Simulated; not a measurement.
Abstraction of Cl: C4H9Cl + Si(CH3)(SiH3)Cl → C4H9 + Si(CH3)(SiH3)Cl2

Species: C4H9Cl `CC(C)(C)Cl`, singlet; Si(CH3)(SiH3)Cl, doublet; C4H9 (tert-butyl radical) `C[C](C)C`, doublet; Si(CH3)(SiH3)Cl2, singlet. A radical takes Cl: the energy is the difference in strength between the C–Cl bond broken and the Si–Cl bond made.

Shapes, held fixed at every level: PBE0-D4/def2-TZVP. Programs: an electronic-structure code. The zero-point and thermal change to 298 K, harmonic and unscaled (PBE0-D4/def2-TZVP), is -5.9 kJ/mol.

**Question.** Estimate ΔH(298 K) of this reaction.

**Answer.** The highest level, CCSD(T)/CBS estimate, gives ΔH(298 K) = -104.2 kJ/mol; the levels span -138.4 to -96.1. The column of differences is taken from that level and isn't an error. No measured value is set beside it here. Open shells run unrestricted. The CBS estimate extrapolates MP2 from def2-TZVPP and def2-QZVPP and adds CCSD(T) − MP2 in the triple-zeta set, cores frozen.

```tsv
level	kind	ΔH(298 K) (kJ/mol)	less CCSD(T)/CBS estimate
MP2/def2-TZVPP	perturbation theory	-96.1	+8.1
HF/def2-SVP	Hartree–Fock	-138.4	-34.2
HF/def2-TZVPP	Hartree–Fock	-137.3	-33.1
BHLYP-D4/def2-TZVPP	global hybrid	-124.0	-19.8
wB97M-V/def2-TZVPP	range-separated hybrid	-112.4	-8.2
CCSD(T)/def2-SVP	coupled cluster or CI	-96.5	+7.7
CCSD(T)/def2-TZVPP	coupled cluster or CI	-101.3	+2.9
CCSD(T)/CBS estimate	coupled cluster or CI	-104.2	0.0
```

Time and hardware: 20 of the runs behind this (inputs of 10 to 14 atoms) took 3 s to 19 min of wall time each (median 13 s), on 4 threads of various Arm Neoverse and Intel Xeon processors (where recorded). Some hosts were shared, so the times are rough. The program was a development build.
